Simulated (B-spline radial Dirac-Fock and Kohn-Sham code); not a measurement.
# Rn⁴⁺: non-radiative channels of the 3p3/2 vacancy

System: radon as Rn⁴⁺, [Xe] 4f14 5d10 6s2 6p2.

Input of the calculation (task.json; shells as n, l, electrons):

```json
{"items": [{
  "Z": 86,
  "q": 4,
  "cfg": [[1, 0, 2], [2, 0, 2], [2, 1, 6], [3, 0, 2], [3, 1, 6], [3, 2, 10], [4, 0, 2], [4, 1, 6], [4, 2, 10], [4, 3, 14], [5, 0, 2], [5, 1, 6], [5, 2, 10], [6, 0, 2], [6, 1, 2]],
  "A": 222,
  "rrms": 5.6915,
  "do": ["binding", "quiet", "decay"],
  "holes": ["K", "L1", "L2", "L3", "M1", "M2", "M3", "M4", "M5", "N1", "N2", "N3", "N4", "N5", "N6", "N7"]
}]}
```

Launch: `python xray_run.py task.json out`

Level of theory: independent-particle rates on relativistic LDA orbitals of the hole state (multipoles up to L = 3, Coulomb Auger matrix elements, transition energies from Dirac-Fock); a radial finite-basis atomic code. Kinetic energies are configuration averages from the vacuum level; the two-hole energies are estimated from single-hole states.

| transition | kinetic energy (eV) | width (meV) | share (%) |
| --- | --- | --- | --- |
| M3-M5N5 | 18.37 | 940 | 8.9 |
| M3-M4N6 | 197.4 | 211 | 2.0 |
| M3-M4N7 | 202.9 | 305 | 2.9 |
| M3-M5N6 | 323.5 | 2540 | 24.2 |
| M3-M5N7 | 332.1 | 3090 | 29.4 |
| M3-M5O1 | 355.1 | 256 | 2.4 |
| M3-M5O2 | 410.1 | 258 | 2.5 |
| M3-M5O3 | 444.5 | 297 | 2.8 |
| M3-N3N5 | 2116.9 | 237 | 2.3 |
| M3-N3N7 | 2427.2 | 196 | 1.9 |

Coster-Kronig rates are the weakest part of this model and often come out 1.5 to 2.5 times too large. The listed channels hold 79 % of the non-radiative rate. Summed by principal shells, of 10.5 eV in all: MMN 67.4 %, MNN 16.0 %, MMO 12.1 %, MNO 3.2 %, MMP 0.9 %.
